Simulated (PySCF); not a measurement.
How the numbers were obtained: σ from GIAO-PBE0/pcSseg-1, GFN2-xTB structure, in PySCF 2.14.0 with density-fitted response routines (in vacuum, non-relativistic Hamiltonian, one averaged value for each set of equivalent atoms, one computed conformer).

δ = σ(ref) − σ, references computed at the same level: TMS for 1H and 13C. Shifts are as computed. Against solution values, carbons near 30 ppm lie about +3 ppm off and those near 130 ppm about +5 ppm. Of 1211 compounds with measured shifts, 218 miss one by over three times the rms of a fit or turn the order of signals round; such compounds aren't used in these exercises.

(1) Order these molecules by the shift of their most shielded carbon, lowest δ first.
A. C=Cc1ccc2cccn2c1
B. Cc1nnc(C=O)o1
C. F[C@@H]1[C@@H]2CC[C@H](F)[C@H]12
D. c1ccc(-c2ncncn2)cc1
E. C=C1CC(C(F)F)C1

(2) Order these molecules by the shift of their most shielded carbon-bound hydrogen, lowest δ first.
A. c1ccc(-c2ncncn2)cc1
B. C=Cc1ccc2cccn2c1
C. Cc1nnc(C=O)o1
D. F[C@@H]1[C@@H]2CC[C@H](F)[C@H]12

(3) How many 13C and 1H signals does each give (equivalence by symmetry and fast rotation, but not about amide C–N or C=N bonds)? `C=Cc1ccc2cccn2c1`, `C=C1CC(C(F)F)C1`, `Cc1nnc(C=O)o1`, `c1ccc(-c2ncncn2)cc1`, `F[C@@H]1[C@@H]2CC[C@H](F)[C@H]12`

Answers

(1) B (13.8 ppm, methyl carbon on an aromatic ring), C (25.9 ppm, three-membered-ring carbon), E (32.8 ppm, allylic sp3 CH2), A (106.2 ppm, aromatic CH), D (134.1 ppm, aromatic CH).

(2) D (1.30 ppm, hydrogen on a three-membered-ring carbon), C (2.83 ppm, hydrogen on a methyl carbon on an aromatic ring), B (5.56 ppm, hydrogen on a terminal =CH2 carbon), A (7.86 ppm, hydrogen on an aromatic CH).

(3) C=Cc1ccc2cccn2c1: 10 C, 9 H; C=C1CC(C(F)F)C1: 5 C, 5 H; Cc1nnc(C=O)o1: 4 C, 2 H; c1ccc(-c2ncncn2)cc1: 6 C, 4 H; F[C@@H]1[C@@H]2CC[C@H](F)[C@H]12: 6 C, 8 H.

Timing: 5 timed runs behind this (PBE0/pcSseg-1 NMR shielding; inputs of 12 to 20 atoms) took 40 to 73 s of wall time each (median 46 s), on one thread of Intel Xeon Platinum 8259CL (where recorded). Some hosts were shared with other jobs.
